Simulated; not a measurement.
Correlation energies from several functionals, in hartree. Species: B3+ [He]; Te+ [Kr] 4d10 5s2 5p3; N3+ [He] 2s2. Calculated with a radial shooting solver on a logarithmic mesh with Libxc functionals: non-relativistic Kohn-Sham, PBE, spin-polarised, spherical densities, point nucleus. Every spin shell is full or empty, so the densities are truly spherical. Functionals are evaluated on that one density, not self-consistently.

[
 {"functional": "PW92", "B3+": "-0.16252", "Te+": "-4.8962", "N3+": "-0.29214"},
 {"functional": "VWN5", "B3+": "-0.16340", "Te+": "-4.9180", "N3+": "-0.29344"},
 {"functional": "PZ", "B3+": "-0.16183", "Te+": "-4.8929", "N3+": "-0.29173"},
 {"functional": "PBE", "B3+": "-0.046365", "Te+": "-2.7346", "N3+": "-0.098790"},
 {"functional": "P86", "B3+": "-0.052683", "Te+": "-3.1012", "N3+": "-0.11443"},
 {"functional": "PW91", "B3+": "-0.055216", "Te+": "-2.9558", "N3+": "-0.11329"},
 {"functional": "OP (B88)", "B3+": "-0.069175", "Te+": "-2.5025", "N3+": "-0.12857"},
 {"functional": "TPSS", "B3+": "-0.047363", "Te+": "-2.7352", "N3+": "-0.10062"},
 {"functional": "SCAN", "B3+": "-0.042301", "Te+": "-2.7306", "N3+": "-0.099984"},
 {"functional": "Tao-Mo", "B3+": "-0.032182", "Te+": "-2.6420", "N3+": "-0.077272"}
]

Timing: 3 timed runs behind this took 0.11 to 0.33 s of wall time each, on one thread (processor not recorded).
